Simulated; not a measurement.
Charge is removed step by step from the 3d5/2 level of the plutonium ion Pu67+, starting from [Ar] 3d(3/2: 4, 5/2: 5). All-electron calculation, Dirac Kohn-Sham, BLYP, spin-unpolarised, spherical densities, finite nucleus; Fermi nuclear charge, rms radius 5.8948 fm. Program: a radial shooting solver on a logarithmic mesh with Libxc functionals. At the starting occupation the eigenvalue is -7916.3 eV. Estimate the energy to remove one whole electron from this level, the eigenvalue at the end, and how far E(n) bends from a straight line.

Answer. Delta-SCF 8004.4 eV; final eigenvalue -8092.8 eV; the deviation from the straight line is -22.066 eV at 0.5 electron removed, the largest on the grid computed. Slater's transition state (half an electron removed) gives 8004.3 eV. Integrating minus the eigenvalue over the occupation (Janak's theorem) gives 8004.4 eV. The mean slope of the eigenvalue, de/dn, is 177 eV per electron. Ionisation energy of Pu67+ in the NIST Atomic Spectra Database: 7990 eV (theoretical).

Beside tabulated values, note that spin-unpolarised runs miss the spin-polarisation part of the exchange energy of open shells.

Cost: 11 timed runs behind this took 0.09 s of wall time each, on one thread (processor not recorded).
